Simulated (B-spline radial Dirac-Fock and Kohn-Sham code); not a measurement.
**X-ray lines that fill the M3 vacancy in Rf⁶⁺**

System: rutherfordium as Rf⁶⁺ in the configuration [Rn] 5f12 (tabulated as the ground configuration, which this calculation does not bear out).

The run's input, task.json:

```json
{"items": [{
  "Z": 104,
  "q": 6,
  "cfg": [[1, 0, 2], [2, 0, 2], [2, 1, 6], [3, 0, 2], [3, 1, 6], [3, 2, 10], [4, 0, 2], [4, 1, 6], [4, 2, 10], [4, 3, 14], [5, 0, 2], [5, 1, 6], [5, 2, 10], [5, 3, 12], [6, 0, 2], [6, 1, 6]],
  "A": 267,
  "rrms": 5.9532,
  "do": ["binding", "quiet", "decay"],
  "holes": ["K", "L1", "L2", "L3", "M1", "M2", "M3", "M4", "M5", "N1", "N2", "N3", "N4", "N5", "N6", "N7"]
}]}
```

Launch: `python xray_run.py task.json out`

Method: one-electron (LDA, Dirac) transition rates at Dirac-Fock energies. Computed with a radial atomic solver.

```tsv
line	multipole	energy (eV)	width (meV)	share (%)
M3-M4	E1	702.7	0.207	0.0708
M3-M5	E1	1015.3	6.13	2.09
M3-N1	E1	3762.0	47.9	16.4
M3-N2	E2	3978.8	0.186	0.0635
M3-N3	E2	4452.2	0.162	0.0554
M3-N4	E1	4789.4	21.1	7.20
Mγ	E1	4871.4	152	52.0
M3-N6	E2	–	0.497	0.170
M3-N7	E2	–	2.97	1.01
M3-O1	E1	5486.3	13.1	4.46
M3-O2	E2	5579.6	0.0470	0.0160
M3-O3	E2	5704.7	0.0507	0.0173
M3-O4	E1	5842.8	5.32	1.82
M3-O5	E1	5861.6	39.6	13.5
M3-P1	E1	5959.2	2.93	1.00
M3-O6	E2	6018.6	0.0463	0.0158
M3-O7	E2	6022.0	0.282	0.0963
```

The listed lines hold 100.0 % of the radiative rate. A dash stands for an energy that rests on an unreliable hole state. The radiative width is 0.293 eV in the length form and 0.292 eV in the velocity form; the two differ because the transition energies are not eigenvalue differences of the potential that gave the orbitals.
